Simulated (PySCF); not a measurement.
Si(F)2(NH2)2 (F₂H₄N₂Si), SMILES F[Si](F)(N)N. Heavy atoms are numbered as in [NH2:1][Si:2]([NH2:3])([F:4])[F:5]. Hydrogens are named by the atom that carries them.

Geometry: PBE0-D3(BJ)/def2-SVP. Other conformers were not sampled.

Computed with PBE/def2-TZVP run with PySCF.

ESP charges are fitted to the potential on shells at 1.4 to 2.0 van der Waals radii. Atomic charges (e), one atom of each kind:

```tsv
atom	meta-Löwdin	Mulliken	ESP fit	IAO
N1 (NH2)	-0.74	-0.57	-1.02	-0.87
Si2	1.46	0.78	1.09	1.65
F4	-0.49	-0.29	-0.32	-0.53
H on N1	0.25	0.24	0.40	0.28
```

Task: Give the Mayer and Wiberg (Löwdin basis) orders of the bonds. (The exact figures need the calculation; the answer reports its results.)

Result: 
```tsv
bond	Mayer	Wiberg
N1–Si2	1.22	1.57
Si2–N3	1.22	1.57
Si2–F4	1.14	1.69
Si2–F5	1.14	1.69
```
